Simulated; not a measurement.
Intended: HGa, triplet, geometry from GFN2-xTB (such geometries of metal compounds can be far from the true shape) (the spin is typed, not shown lowest), PBE/3-21G.

The input:
Input:
```yaml
crystal:
  periodic: [false, false, false]
  atoms:
    - {symbol: Ga, position: [-0.00000000, -0.00000000, -0.05376744]}
    - {symbol: H, position_ang: [0.00000000, 0.00000000, 1.66679062]}
basis:
  gaussian:
    orbitals: 3-21G.json
hamiltonian:
  xc: pbe
magnetization: {spin_polarized: true, initial_magnetization: 2}
```
The basis file holds 3-21G in the JSON format of the Basis Set Exchange.

Output, abridged:

```
Error: invalid value for `crystal.atoms`: an atom of a molecule in open space has symbol and position_ang alone
```

Problem. Why isn't this the intended calculation, and what should change?

Solution. position was typed without its unit. The program stops before any SCF cycle: `Error: invalid value for 'crystal.atoms': an atom of a molecule in open space has symbol and position_ang alone`. Mend: position_ang.
```diff
   atoms:
-    - {symbol: Ga, position: [-0.00000000, -0.00000000, -0.05376744]}
+    - {symbol: Ga, position_ang: [-0.00000000, -0.00000000, -0.05376744]}
```
The mended run converges to -1915.57182 Eh.
